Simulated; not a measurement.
Species: Ag IV. Configuration: [Ar] 3d10 4s2 4p5.75 4d8 5d0.25 (fractional occupations, a model configuration). Calculated with a radial shooting solver on a logarithmic mesh with Libxc functionals: non-relativistic Kohn-Sham, exchange-only PBE, spin-unpolarised, spherical densities, point nucleus; relativity is left out, which matters for an element this heavy.

Local quantities along the radius. ELF = 1/(1 + alpha^2) is the electron localisation function; alpha = (tau - tau_W)/tau_unif compares the Pauli kinetic energy density with that of the uniform gas.

| r (bohr) | ELF | alpha |
|---|---|---|
| 0.001935 | 1.000 | 0.02105 |
| 0.002602 | 0.999 | 0.02290 |
| 0.003498 | 0.999 | 0.02566 |
| 0.004703 | 0.999 | 0.02991 |
| 0.006323 | 0.999 | 0.03678 |
| 0.00857 | 0.998 | 0.04901 |
| 0.01152 | 0.995 | 0.07145 |
| 0.01549 | 0.986 | 0.1181 |
| 0.02083 | 0.951 | 0.2268 |
| 0.028 | 0.800 | 0.5007 |
| 0.03765 | 0.459 | 1.086 |
| 0.05062 | 0.312 | 1.485 |
| 0.06805 | 0.504 | 0.9915 |
| 0.09149 | 0.734 | 0.6023 |
| 0.123 | 0.689 | 0.6724 |
| 0.1654 | 0.367 | 1.312 |
| 0.2223 | 0.409 | 1.202 |
| 0.3013 | 0.733 | 0.6042 |
| 0.4051 | 0.710 | 0.6392 |
| 0.5447 | 0.225 | 1.858 |
| 0.7323 | 0.421 | 1.174 |
| 0.9846 | 0.765 | 0.5538 |
| 1.324 | 0.641 | 0.7487 |
| 1.78 | 0.281 | 1.599 |
| 2.393 | 0.039 | 4.937 |
| 3.217 | 0.003 | 17.28 |
| 4.325 | 0.004 | 15.19 |
| 5.815 | 0.002 | 23.43 |
| 7.819 | 0.000 | 89.79 |

On this mesh the ELF has minima near r = 0.051, 0.19, 0.63 bohr, which separate the shells, and maxima near 0.11 (0.75), 0.35 (0.77), 0.98 (0.77).

Self-consistent cycle (total energy in hartree, residual of the potential): 1: -5187.061280, 9e+00; 2: -5192.296178, 4e+00; 3: -5194.005337, 5e-01; 4: -5194.005619, 4e-01; 5: -5194.030367, 2e-02; 6: -5194.030454, 8e-03; 7: -5194.030466, 2e-04; 8: -5194.030466, 6e-05; 9: -5194.030466, 8e-06; 10: -5194.030466, 3e-06; 11: -5194.030466, 1e-06; 12: -5194.030466, 2e-07; 13: -5194.030466, 2e-09.

Run time: the calculation behind this needed 0.14 s (wall time) on one thread (processor not recorded).
